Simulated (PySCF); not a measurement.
## At (astatine, neutral) across methods

[Xe] 4f14 5d10 6s2 6p5, 2P determinant. Computed with PySCF 2.14 in def2-TZVPPD with the def2 core potential (60 electrons) (7s6p4d2f, 59 functions), with a scalar-relativistic core potential.

```tsv
method	E (hartree)	mean ε 6s β (eV)	mean ε 6p α (eV)	mean ε 6p β (eV)	Σ⟨r²⟩ (bohr²)	⟨S²⟩
wB97X-V	-262.4524	-23.356	-10.295	-9.684	69.54	0.752
PBE	-262.4897	-18.912	-6.977	-6.341	69.99	0.752
PBE0	-262.4790	-20.572	-8.124	-7.415	69.61	0.753
r2SCAN	-262.5882	-19.292	-7.336	-6.588	69.54	0.754
CAM-B3LYP	-262.4623	-22.211	-9.337	-8.696	69.87	0.752
UHF	-261.36041	-24.424	-10.766	-9.762	70.11	0.758
LDA	-262.1542	-19.282	-7.112	-6.520	69.94	0.751
B3LYP	-262.5610	-20.299	-7.841	-7.221	70.03	0.752
```

Task: Estimate the same row for r2SCAN0.

Result: E (hartree) = -262.5384; mean ε 6s β (eV) = -20.862; mean ε 6p α (eV) = -8.377; mean ε 6p β (eV) = -7.588; Σ⟨r²⟩ (bohr²) = 69.43; ⟨S²⟩ = 0.755.

Energies and moments cover only the electrons outside the core potential. Spin-orbit coupling, absent here, splits the open shell strongly.
